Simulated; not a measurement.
Values are calculated unless marked as measured or tabulated.
All-electron atom: Am V in [Hg] 5f(up 3.5, down 3.5) 6p(up 2, down 2) (fractional occupations, a model configuration). Code: a radial shooting solver on a logarithmic mesh with Libxc functionals. Model: scalar-relativistic Kohn-Sham, PBE, spin-polarised, spherical densities, finite nucleus; Fermi nuclear charge, rms radius 5.9048 fm.

Unscreened Slater integrals over Kohn-Sham orbitals (cm^-1). They are taken over the spin-up orbitals.

| integral | value |
|---|---|
| F0(5f,5f) | 162190 |
| F2(5f,5f) | 80668 |
| F4(5f,5f) | 52539 |
| F6(5f,5f) | 38504 |
| F0(5f,6p) | 132860 |
| F2(5f,6p) | 60475 |
| G2(5f,6p) | 41024 |
| G4(5f,6p) | 30288 |
| F0(5f,6s) | 150900 |
| G3(5f,6s) | 48963 |
| F0(5f,5d) | 190200 |
| F2(5f,5d) | 89695 |
| F4(5f,5d) | 57567 |
| G1(5f,5d) | 106020 |
| G3(5f,5d) | 65426 |
| G5(5f,5d) | 46656 |
| F0(6p,6p) | 119130 |
| F2(6p,6p) | 65645 |
| F0(6p,6s) | 129370 |
| G1(6p,6s) | 81021 |
| F0(6p,5d) | 144760 |
| F2(6p,5d) | 48654 |
| G1(6p,5d) | 14267 |
| G3(6p,5d) | 13679 |
| F0(6s,6s) | 144410 |
| F0(6s,5d) | 169730 |
| G2(6s,5d) | 29427 |
| F0(5d,5d) | 239270 |
| F2(5d,5d) | 126720 |
| F4(5d,5d) | 86378 |

Derived for the open shells (J is the average intra-shell exchange parameter used in DFT+U). 5f: F4/F2 = 0.651, F6/F2 = 0.477, J = (286 F2 + 195 F4 + 250 F6)/6435 = 6673 cm^-1. 6p: J = F2/5 = 13130 cm^-1.

Timing: the calculation behind this took 0.3 s on one thread (processor not recorded).
